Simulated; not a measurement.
GaH2(NCO) (CH2GaNO), relaxed as a singlet with RKS B3LYP-D4/def2-SVP, starting from the GFN2-xTB geometry. Force threshold 0.02 eV/Å.

Start:

```
atom    x (Å)    y (Å)    z (Å)
 Ga1  -0.0580  -0.5330   1.1516
  H2  -0.3864   0.4103   2.3312
  H3   0.2235  -2.0501   1.2353
  N4   0.0064   0.2182  -0.5058
  C5   0.0744   0.7310  -1.5852
  O6   0.1401   1.2237  -2.6272
```

```
step  energy (eV)  largest force component (eV/Å)  SCF passes
   1  -56976.3561                           1.844          25
   2  -56976.3848                           0.235          31
   3  -56976.3859                           0.068          33
   4  -56976.3860                           0.011          24
```

Force components are those of the run's own axes.

End:

Cartesian coordinates in Å:
```
Ga -0.0563 -0.5422 1.1720
H -0.3947 0.4390 2.3353
H 0.2280 -2.0742 1.2177
N 0.0099 0.2164 -0.4988
C 0.0750 0.7302 -1.5827
O 0.1379 1.2308 -2.6435
```

By distances, no bond broke or formed. The bond that changes most is C5–O6, from 1.15 to 1.17 Å (atoms count from 1).

No frequencies were taken in this run, so the end may be a saddle point.

It took 5.5 s on 4 threads of AMD EPYC 7B13 on a shared host.
